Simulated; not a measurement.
Dispersion coefficients C6 (hartree bohr^6) between ground-configuration atoms and ions, from the Casimir-Polder integral (3/pi) of alpha_A(iw) alpha_B(iw). Method: scalar-relativistic Kohn-Sham, LDA (Slater exchange, Perdew-Wang correlation), spin-unpolarised, spherical densities, finite nucleus; Fermi nuclear charge, rms radius of each element as measured or else 0.836 A^(1/3) + 0.57 fm; computed with a radial shooting solver on a logarithmic mesh with Libxc functionals. Response by self-consistent Sternheimer equations with the Hartree and adiabatic LDA kernel, the relativistic mass of each level held fixed and spin-orbit coupling left out. For heavy and open-shell atoms this level of theory can miss by tens of per cent.

\begin{tabular}{lrrrrrrr}
C6 & Fm & Fm+ & Fm2+ & Fm3+ & Fm4+ & Fm5+ & Fm6+ \\ \hline
Fm & 1502 &  &  &  &  &  &  \\
Fm+ & 743.2 & 385.2 &  &  &  &  &  \\
Fm2+ & 249.6 & 145.3 & 70.54 &  &  &  &  \\
Fm3+ & 191.8 & 114.5 & 58.27 & 48.55 &  &  &  \\
Fm4+ & 156.7 & 94.96 & 49.75 & 41.68 & 35.92 &  &  \\
Fm5+ & 132.4 & 81.03 & 43.30 & 36.43 & 31.48 & 27.66 &  \\
Fm6+ & 114.2 & 70.45 & 38.22 & 32.25 & 27.94 & 24.59 & 21.89 \\
\end{tabular}

Static polarisabilities (bohr^3): Fm ([Rn] 5f12 7s2) 109.2, Fm+ ([Rn] 5f12 7s1) 44.98, Fm2+ ([Rn] 5f12) 9.843, Fm3+ ([Rn] 5f11) 6.902, Fm4+ ([Rn] 5f10) 5.388, Fm5+ ([Rn] 5f9) 4.423, Fm6+ ([Rn] 5f8) 3.742. The combination rule 2 Ca Cb / ((alpha_b/alpha_a) Ca + (alpha_a/alpha_b) Cb) gives 95.27 for Fm6+-Fm, against 114.2 from the integral.

Run times: 7 timed runs behind this took 1.8 to 2.1 s of wall time each (median 1.9 s), on one thread (processor not recorded).
